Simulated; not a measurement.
Reactions of BH5OS2Si, SMILES `[SiH3]OB(S)S`.

Program: an electronic-structure code. Geometries: PBE0-D4/def2-TZVP. ΔE: electronic, gas phase. CCSD(T)/CBS adds triple-zeta CCSD(T) − MP2 to the extrapolated MP2 energy (def2 sets, frozen cores). This one scheme is used for every species. Functionals use def2-TZVPP. B3LYP here is the variant with VWN-RPA as its local correlation; programs differ in this. For Sc outer-core shells are correlated without core-valence functions, which leaves a few kJ/mol of doubt a bond. Scalar relativity is left out up to krypton. Each species was taken in one conformer, which may not be the lowest.

```tsv
reaction	MP2/CBS(def2) (kJ/mol)	B3LYP-D4 (kJ/mol)	PBE0-D4 (kJ/mol)
`[SiH3]OB(S)S` + `C=C(F)SC` → `C=C(F)S[SiH3]` + `COB(S)S`	87	81	73
`[SiH3]OB(S)S` + `[F][Sc]([Cl])[O][SiH3]` → `SB(S)Cl` + `[F][Sc]([O][SiH3])[O][SiH3]`	48	60	58
`[SiH3]OB(S)S` + `F[Si]Cl` → `FB(S)O[SiH3]` + `S[Si]Cl`	-4	-9	-14
`[SiH3]OB(S)S` + `[OH][Al]([F])[O][SiH3]` → `[SiH3]OB(S)O[SiH3]` + `[OH][Al]([F])[SH]`	-6	-14	-17
`[SiH3]OB(S)S` + `[SiH3][SiH]1BC1` → `[SiH3][Si]1([SiH3])BC1` + `OB(S)S`	77	75	55
```

(1) Give the CCSD(T)/CBS values in the same order. (An estimate is asked.)

Largest T1 diagnostic: 0.015, for `[F][Sc]([O][SiH3])[O][SiH3]`.

## Answers

(1) The calculation gave: 83, 53, -7, -11, 73 kJ/mol.

Wall times of runs on species here: PBE0-D4/def2-TZVP vibrational analysis (10 runs), 4.3 s to 3 min each. They ran on 2 to 4 threads of various AMD EPYC, Arm Neoverse and Intel Xeon processors (where recorded), plus one NVIDIA H100 GPU for 2 of the runs. Some shared hosts and GPUs; development build.
